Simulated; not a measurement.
## Dy(HCOO)3 in a box, plane waves

DFT PBE+U, spin-orbit coupling, plane waves, PAW, molecule in a box. The geometry was relaxed with Gaussian bases (PBE0; Dy lcecp-1-SVP with ECP55, O def2-SVP, C def2-SVP, H def2-SVP).

```yaml
crystal:
  lattice:
    - [14.67, 0.0, 0.0]
    - [0.0, 15.55, 0.0]
    - [0.0, 0.0, 11.14]
  atoms:
    - { symbol: Dy, position: [0.43561554, 0.49996141, 0.50009246], spin: 5.0, spin_axis: [0.0, 0.0, 1.0] }
    - { symbol: O, position: [0.57550579, 0.51550547, 0.59623519] }
    - { symbol: O, position: [0.57550579, 0.48441736, 0.40394973] }
    - { symbol: C, position: [0.61768848, 0.49996141, 0.50009246] }
    - { symbol: H, position: [0.69334833, 0.49996206, 0.50009246] }
    - { symbol: O, position: [0.35140082, 0.60648167, 0.59623519] }
    - { symbol: O, position: [0.37993933, 0.62202572, 0.40394973] }
    - { symbol: C, position: [0.34457873, 0.64871768, 0.50009246] }
    - { symbol: H, position: [0.30674847, 0.71053312, 0.50009246] }
    - { symbol: O, position: [0.37993933, 0.37789646, 0.59623519] }
    - { symbol: O, position: [0.3514015, 0.39344051, 0.40394973] }
    - { symbol: C, position: [0.34457941, 0.3512045, 0.50009246] }
    - { symbol: H, position: [0.30674983, 0.28938907, 0.50009246] }
basis:
  ecutwfc: 420
  ecutrho_ratio: 4
kpoints:
  mp_grid: { grid: [1, 1, 1] }
hamiltonian:
  xc: pbe
  hubbard: { sites: [{ species: Dy, l: f, u_eff: 5.0 }] }
scf:
  occupations: { method: gaussian, width: 0.01 }
output:
  forces: true
  eigenvalues: true
  populations: true
  hubbard: { sites: [{ species: Dy, l: f }] }
magnetization:
  noncollinear: true
  spin_orbit: true
```

Command:
```sh
dft run input.yaml --threads 4 --pin off --max-ram 8192MiB --backend cpu --events-out ev --progress --plain --runs-dir out
```
It took 7.4 min on 4 threads of AMD EPYC 9R45 96-Core Processor (Zen 5) (shared host), peak memory 5.3 GiB.

**Question.** How does the SCF go?

**Answer.** 
```
SCF iter   1: F=—  HF=-14828.486740 eV  |F-HF|=—  |Δ(HF+E_count)|=         —  Δρ=6.89e-2
preconditioner: auto → none  [metal: Δε(μ)=0.000 eV  Ē_g=10.963 eV  σ=0.010 eV  W_gap=0.01  n_scr=156 (ndim 8)  ℏωp=5.3 eV  f_vac=
SCF iter   2: F=—  HF=-14824.486297 eV  |F-HF|=—  |Δ(HF+E_count)|=    4.00e0  Δρ=1.20e-1
SCF iter   3: F=—  HF=-14821.108110 eV  |F-HF|=—  |Δ(HF+E_count)|=    3.38e0  Δρ=4.32e-2
SCF iter   4: F=—  HF=-14814.149924 eV  |F-HF|=—  |Δ(HF+E_count)|=    6.96e0  Δρ=2.10e-2
...
SCF iter  85: F=-14823.875615 eV  HF=-14823.875615 eV  |F-HF|=1.30e-7  |Δ(HF+E_count)|=   3.43e-6  Δρ=3.59e-6
SCF iter  86: F=-14823.875616 eV  HF=-14823.875616 eV  |F-HF|=7.07e-8  |Δ(HF+E_count)|=   1.58e-6  Δρ=2.35e-6
SCF iter  87: F=-14823.875617 eV  HF=-14823.875617 eV  |F-HF|=2.30e-8  |Δ(HF+E_count)|=   5.76e-7  Δρ=2.24e-6
SCF iter  88: F=-14823.875618 eV  HF=-14823.875618 eV  |F-HF|=1.80e-7  |Δ(HF+E_count)|=   1.14e-6  Δρ=2.73e-6
SCF iter  89: F=-14823.875618 eV  HF=-14823.875618 eV  |F-HF|=7.06e-9  |Δ(HF+E_count)|=   6.73e-8  Δρ=1.31e-6
```

**Question.** Which levels lie next to the highest filled one (eV, counted from it)?

**Answer.** Filled: -0.59, -0.57, -0.56, -0.53, -0.36, -0.32, -0.30, -0.27, -0.07, 0.00. Empty: 3.34, 3.40, 3.91, 4.11, 4.29, 5.18, 5.21, 5.30.

**Question.** How is the f shell of Dy1 filled?

**Answer.** Natural occupations, full = 1; spinor: 0.00, 0.01, 0.02, 0.02, 0.02, 0.99, 1.00, 1.00, 1.00, 1.00, 1.00, 1.00, 1.00, 1.00; in all 9.03 e. Spin moment (0.00, -0.23, 4.78) μB, orbital moment (0.00, -0.10, 2.22) μB.

**Question.** What forces are left at this geometry, relaxed with Gaussian bases (eV/Å)?

**Answer.** 
```
Dy  -0.02  0.00  0.00
O   -0.36  0.20  0.91
O   -0.36 -0.20 -0.91
C    0.64  0.00  0.00
H   -0.04  0.00  0.00
O    0.02 -0.41  0.90
O    0.35 -0.21 -0.90
C   -0.32  0.56  0.00
H    0.02 -0.04  0.00
O    0.35  0.21  0.90
O    0.02  0.41 -0.90
C   -0.32 -0.56  0.00
H    0.02  0.04  0.00
```

The open shells may stand above their lowest state.

The forces come from the other functional as well as from the basis.

An lcecp potential fixes the number of 4f electrons, so in runs with it no electron can move into or out of that shell.
